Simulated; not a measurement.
Reactions of `CN([SiH2]F)[SiH2]Cl`.

Isolated molecules relaxed with PBE0-D4/def2-TZVP; ΔE leaves out vibrations. CCSD(T)/CBS is the MP2 limit (def2-TZVPP, def2-QZVPP) plus CCSD(T) − MP2 in def2-TZVPP, frozen cores. This one scheme is used for every species. DFT in def2-TZVPP. B3LYP here is the variant with VWN-RPA as its local correlation; programs differ in this. For Ge, Se outer-core shells are correlated without core-valence functions, which leaves a few kJ/mol of doubt a bond. Scalar relativity is left out up to krypton. One conformer a species, not always the lowest.

```json
{"reaction": "`CN([SiH2]F)[SiH2]Cl` + `BCB` → `BCB[SiH2]F` + `CN[SiH2]Cl`", "B3LYP-D4 (kJ/mol)": "91", "r2SCAN-D4 (kJ/mol)": "87", "ωB97X-V (kJ/mol)": "90"}
{"reaction": "`CN([SiH2]F)[SiH2]Cl` + `S[SiH2]Cl` → `F[SiH2]S[SiH2]Cl` + `CN[SiH2]Cl`", "B3LYP-D4 (kJ/mol)": "3", "r2SCAN-D4 (kJ/mol)": "-2", "ωB97X-V (kJ/mol)": "2"}
{"reaction": "`CN([SiH2]F)[SiH2]Cl` + `B[SiH2]O` → `B[SiH2]O[SiH2]F` + `CN[SiH2]Cl`", "B3LYP-D4 (kJ/mol)": "-62", "r2SCAN-D4 (kJ/mol)": "-60", "ωB97X-V (kJ/mol)": "-60"}
{"reaction": "`CN([SiH2]F)[SiH2]Cl` + `[SiH3]S` → `F[SiH2]S[SiH3]` + `CN[SiH2]Cl`", "B3LYP-D4 (kJ/mol)": "2", "r2SCAN-D4 (kJ/mol)": "-3", "ωB97X-V (kJ/mol)": "1"}
{"reaction": "`CN([SiH2]F)[SiH2]Cl` + `C[O][GeH]([F])[SH]` → `C[O][GeH]([F])[S]C` + `F[SiH2]N[SiH2]Cl`", "B3LYP-D4 (kJ/mol)": "-27", "r2SCAN-D4 (kJ/mol)": "-29", "ωB97X-V (kJ/mol)": "-26"}
{"reaction": "`CN([SiH2]F)[SiH2]Cl` + CH₃OH → `CO[SiH2]Cl` + `CN[SiH2]F`", "B3LYP-D4 (kJ/mol)": "-43", "r2SCAN-D4 (kJ/mol)": "-43", "ωB97X-V (kJ/mol)": "-42"}
{"reaction": "`CN([SiH2]F)[SiH2]Cl` + `BN[SiH2][SiH3]` → `BN([SiH2][SiH3])[SiH2]Cl` + `CN[SiH2]F`", "B3LYP-D4 (kJ/mol)": "9", "r2SCAN-D4 (kJ/mol)": "12", "ωB97X-V (kJ/mol)": "10"}
{"reaction": "`CN([SiH2]F)[SiH2]Cl` + fluoromethane → `FC[SiH2]F` + `CN[SiH2]Cl`", "B3LYP-D4 (kJ/mol)": "91", "r2SCAN-D4 (kJ/mol)": "89", "ωB97X-V (kJ/mol)": "89"}
{"reaction": "`CN([SiH2]F)[SiH2]Cl` + `B[SeH]` → `B[Se][SiH2]Cl` + `CN[SiH2]F`", "B3LYP-D4 (kJ/mol)": "10", "r2SCAN-D4 (kJ/mol)": "8", "ωB97X-V (kJ/mol)": "10"}
{"reaction": "`CN([SiH2]F)[SiH2]Cl` + `CCN` → `CCN[SiH2]Cl` + `CN[SiH2]F`", "B3LYP-D4 (kJ/mol)": "-6", "r2SCAN-D4 (kJ/mol)": "-4", "ωB97X-V (kJ/mol)": "-5"}
```

Problem. Give the CCSD(T)/CBS values in the same order. (Best estimate.)

Solution. Computed: 95, 4, -59, 3, -29, -39, 10, 96, 9, -2 kJ/mol.

Largest T1 diagnostic: 0.013, for `BN[SiH2][SiH3]`.

Wall times of runs on species here (5 to 15 atoms): PBE0-D4/def2-TZVPP single point (24 runs), 0.55 to 7.5 s each on 2 to 4 threads, plus one NVIDIA H100 GPU for 3 of the runs; wB97X-V/def2-TZVPP single point (24 runs), 1.8 to 16 s each on 2 to 4 threads, plus one NVIDIA H100 GPU for 3 of the runs; CCSD(T)/def2-TZVPP single point (24 runs), 1.5 s to 2.5 min each on 2 to 4 threads, plus one NVIDIA H100 GPU for 7 of the runs; PBE0-D4/def2-TZVP vibrational analysis (17 runs), 7.5 s to 8.5 min each on 2 to 4 threads. They ran on various AMD EPYC, Arm Neoverse and Intel Xeon processors (where recorded). Some hosts and some GPUs were shared with other jobs. The program was a development build.
